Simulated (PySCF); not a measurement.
The PySCF input:
```python
from pyscf import gto, scf, mp

mol = gto.M(
    atom='''
B    -0.773072    0.038104   -0.006109
N     0.602765   -0.029710    0.004763
H    -1.389463   -0.957864   -0.026227
H    -1.288779    1.089872    0.005064
H     1.203192    0.777969    0.021946
H     1.121057   -0.892529   -0.003580
''',
    basis='6-31g',
    charge=0,
    spin=2,
    verbose=4,
)

mf = scf.UHF(mol)
mf.kernel()

pt = mp.MP2(mf)
pt.kernel()
print('E(MP2) = %.10f' % pt.e_tot)
```

**Question.** What does this run give for the SCF-reference <S^2>, nuclear repulsion energy, MP2 correlation energy, total energy, number of basis functions?

**Answer.** 
| Item | Result |
|---|---|
| SCF-reference <S^2> | 2.020 |
| nuclear repulsion energy | 32.5355 Eh |
| MP2 correlation energy | -0.1336 Eh |
| total energy | -81.3802 Eh |
| number of basis functions | 26 |

These values belong to the state on which the SCF converged, which isn't shown to be the lowest.
